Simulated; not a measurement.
Consider the formal exchange of groups at the Sb–O bond: `[CH3][Sb]([CH3])[OH]` + SiH₄ → `[CH3][Sb]([CH3])[SiH3]` + H₂O.

Calculated with an electronic-structure code (gas phase, PBE0-D4/def2-TZVP geometries, no zero-point term in ΔE). CBS: MP2 limit from def2 TZ/QZ plus the TZ coupled-cluster correction, frozen cores. This one scheme is used for every species. DFT in def2-TZVPP. Elements past krypton have def2 core potentials. For Sb outer-core shells are correlated without core-valence functions, which leaves a few kJ/mol of doubt a bond. One conformer a species, not always the lowest.

CCSD(T)/CBS gives -13.6 kJ/mol.

(1) Another level gave -6.2 kJ/mol. Which?
A. PBE-D4/def2-TZVPP
B. HF/def2-TZVPP
C. SCS-MP2/def2-TZVPP
D. CCSD/def2-TZVPP

Largest T1 diagnostic among the species: 0.013.

## Answers

(1) C. SCS-MP2/def2-TZVPP -6.2, HF/def2-TZVPP 2.4, PBE-D4 -19.8, CCSD/def2-TZVPP -11.4 kJ/mol.

In def2-TZVPP, CCSD(T) changes the Hartree–Fock value by −15.1 kJ/mol (the triples alone add −1.3 kJ/mol) and MP2 changes it by −18.3 kJ/mol. From PBE to PBE0 (25 % exact exchange), in def2-TZVPP and without D4, ΔE moves by −5.0 kJ/mol. The D4 term adds −8.4 kJ/mol with B3LYP and −4.9 kJ/mol with PBE0; it sums over pairs of atoms, weighted by their polarisabilities, and B3LYP, whose exchange is more repulsive, gets the larger term.

B3LYP here is the variant with VWN-RPA as its local correlation; programs differ in this.

CCSD(T)/CBS has its own doubt, a few kJ/mol and more with outer-core shells, so smaller differences from it don't rank the levels.

Wall times of runs on species here (3 to 13 atoms): PBE0-D4/def2-TZVPP single point (4 runs), 0.2 to 6.5 s each; PBE-D4/def2-TZVPP single point (4 runs), 0.25 to 5.5 s each; PBE0-D4/def2-TZVP vibrational analysis (3 runs), 0.8 s to 6.4 min each; PBE0-D4/def2-TZVP relaxation (4 runs), 0.8 to 39 s each; CCSD(T)/def2-TZVPP single point (4 runs), 0.3 s to 9.3 min each. They ran on 2 to 4 threads of Arm Neoverse V2 (where recorded). Some hosts were shared, so the times are rough. The program was a development build.
